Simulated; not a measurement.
The lawrencium ion Lr72+, configuration [Ar] 3d10 4s2 4p1.

Method: scalar-relativistic Kohn-Sham, exchange-only LDA, spin-polarised, spherical densities, point nucleus; open shells are filled with parallel spins first (spin-orbit coupling, left out, can overturn this in heavy ions); computed with a radial shooting solver on a logarithmic mesh with Libxc functionals.

Energy parts (hartree):
part                   energy
total             -32603.9201
kinetic            41975.3297
electron-nucleus  -78846.5617
Hartree             4628.7771
exchange            -361.4652

Orbitals (lengths in bohr, moments of r in powers of bohr; <r^-3> diverges for s and p1/2; r(90%) holds 90 % of the orbital's charge):
| orbital | occ. | eigenvalue (hartree) | <1/r> | r(90%) | <r^-3> | <r^2> |
|---|---|---|---|---|---|---|
| 1s up | 1 | -5850.738 | 154.7 | 0.0214 | - | 0.0001857 |
| 1s down | 1 | -5850.665 | 154.7 | 0.0214 | - | 0.0001857 |
| 2s up | 1 | -1288.694 | 36.52 | 0.0750 | - | 0.002724 |
| 2s down | 1 | -1288.648 | 36.52 | 0.0750 | - | 0.002724 |
| 2p up | 3 | -1055.174 | 28.04 | 0.0758 | 78610 | 0.002626 |
| 2p down | 3 | -1055.114 | 28.04 | 0.0758 | 78610 | 0.002626 |
| 3s up | 1 | -460.3282 | 13.48 | 0.179 | - | 0.01703 |
| 3s down | 1 | -460.2598 | 13.48 | 0.179 | - | 0.01703 |
| 3p up | 3 | -396.1771 | 11.17 | 0.191 | 20920 | 0.01903 |
| 3p down | 3 | -396.0983 | 11.17 | 0.191 | 20920 | 0.01902 |
| 3d up | 5 | -352.9885 | 10.20 | 0.179 | 2076 | 0.01577 |
| 3d down | 5 | -352.9181 | 10.20 | 0.179 | 2077 | 0.01576 |
| 4s up | 1 | -227.8322 | 6.577 | 0.340 | - | 0.06518 |
| 4s down | 1 | -227.4877 | 6.583 | 0.340 | - | 0.06513 |
| 4p up | 1 | -203.7549 | 5.719 | 0.364 | 7709 | 0.07398 |
| 4p down | 0 | -203.3940 | 5.722 | 0.364 | 7718 | 0.07394 |

The highest occupied level is 4p up at -5544.5 eV. For comparison, the ionisation energy in NIST's Atomic Spectra Database is 6030 eV (theoretical). In exact Kohn-Sham theory the highest level is minus the ionisation energy, but local and semilocal functionals leave it too shallow, through self-interaction and a potential that decays too fast; potentials with the right tail come closer. Spin moment in Bohr magnetons: 1. Summed over all electrons, <r^2> = 0.5318 bohr^2, which gives a Langevin (diamagnetic) susceptibility term of -0.421 x 10^-6 cm^3/mol.

The run behind this took 0.19 s of wall time on one thread (processor not recorded).
